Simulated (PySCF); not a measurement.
**Worked example: oscillator strength and radiative lifetime**

2-heptanone (C7H14O), SMILES CCCCCC(C)=O.

The structure is a stationary point at r2SCAN-D4/def2-SVP. Other conformers were not sampled.

TDDFT-ωB97X/def2-SVP in PySCF 2.14.0 puts the first singlet state with f over 0.02 at 8.50 eV (vertical), with the transition dipole (-0.313, -0.027, -0.026) in atomic units. def2-SVP has no diffuse functions, so Rydberg states, which ketones have at low energies, are missing or come far too high. The energy and the order of the states hold for this basis only, not for the real molecule.

### Question
Find the oscillator strength, the wavelength and the radiative lifetime that this transition would have in vacuum if emission retraced absorption.

### Answer

|μ|² = 0.0994 au, so |μ| = 0.80 D. ΔE = 8.50/27.211 = 0.3124 hartree. f = (2/3) ΔE |μ|² = 0.021 (the program prints 0.021).
λ = 1239.84/8.50 = 146 nm; ν = 68557 cm⁻¹.
Einstein's coefficient A = 0.6670 ν² f s⁻¹ (ν in cm⁻¹) = 6.5e7 s⁻¹, so τ = 1/A = 15 ns. In this basis the state is S2; the lower singlet has f = 0.000. The figure is the radiative limit of this one transition; relaxation, internal conversion, crossing to triplets and a medium change what is measured.
